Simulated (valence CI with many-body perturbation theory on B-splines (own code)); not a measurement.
## Level structure of Lr64+

Level of theory: valence CI with perturbative core correlation (CI+MBPT): three valence electrons over a frozen Dirac-Fock core [Kr], a basis of 7 s, 7 p, 8 d, 6 f, 4 g, 1 h functions for each j, with the one-electron correlation potential Σ1 (screened to all orders), the two-electron term Σ2, the three-electron term Σ3, Breit, model QED; selected single and double excitations, second order for the rest, scaled by the run's own slope (own B-spline code, finite nucleus).

No measured spectrum was set against this ion. As an estimate, large intervals hold to a few tenths of a per cent, small ones and those within an open d or f shell to about a per cent. The list stops below the first excitations out of the core. Only levels of the ground parity were solved; by the run's estimate the other parity begins above the list, which can be wrong where configurations are misplaced.

Levels 1 to 15 of 15, with energies above the lowest level, (4d3/2^3) J=3/2. "Leading %" is the weight of the configuration and term that name the level; weights of strongly mixed levels are sums over their largest components and can fall short, so below about 35 % the name and the second component can differ from the true leading terms, or belong to a minority configuration. In the jj column 3d3/2^4 stands for four electrons in 3d with j = 3/2. Lifetimes count E1, E2, E3, M1 and M2 decay at the calculated energies, and are blank where another channel may lead or the interval is too uncertain; long ones can be off by a factor of two.

```tsv
No.	Configuration	Term	J	E (eV)	Leading %	Leading jj	Lifetime
1	4d3	2D	3/2	0.00	43	4d3/2^3 (100 %)	
2	4d3	4F	5/2	99.60	78	4d3/2^2 4d5/2 (100 %)	91.3 ns
3	4d3	4P	3/2	102.92	38	4d3/2^2 4d5/2 (100 %)	118 ns
4	4d3	2H	9/2	106.03	50	4d3/2^2 4d5/2 (100 %)	
5	4d3	2G	7/2	106.44	51	4d3/2^2 4d5/2 (100 %)	59.4 μs
6	4d3	4P	1/2	106.47	55	4d3/2^2 4d5/2 (100 %)	318 ns
7	4d3	2D	5/2	121.68	53	4d3/2^2 4d5/2 (99 %)	1.49 μs
8	4d3	4F	7/2	204.56	73	4d3/2 4d5/2^2 (100 %)	55.1 ns
9	4d3	4F	9/2	208.03	47	4d3/2 4d5/2^2 (100 %)	92.7 ns
10	4d3	4P	3/2	210.62	40	4d3/2 4d5/2^2 (100 %)	51.4 ns
11	4d3	2P	1/2	212.59	55	4d3/2 4d5/2^2 (100 %)	75.2 ns
12	4d3	4P	5/2	212.61	49	4d3/2 4d5/2^2 (99 %)	86.3 ns
13	4d3	2H	11/2	213.85	100	4d3/2 4d5/2^2 (100 %)	248 ns
14	4d3	2F	7/2	218.99	73	4d3/2 4d5/2^2 (100 %)	196 ns
15	4d3	2F	5/2	219.39	46	4d3/2 4d5/2^2 (100 %)	149 ns
```

The ionisation energy to 4d2 3F_2 of the next ion comes out as 4449.5 eV (NIST: 4448 ± 24 eV (theoretical)). All 15 levels together are meant to be complete up to 219.42 eV.

The run behind this needed 37 s (wall time) on one thread of Arm Neoverse V1. The host was shared with other jobs.
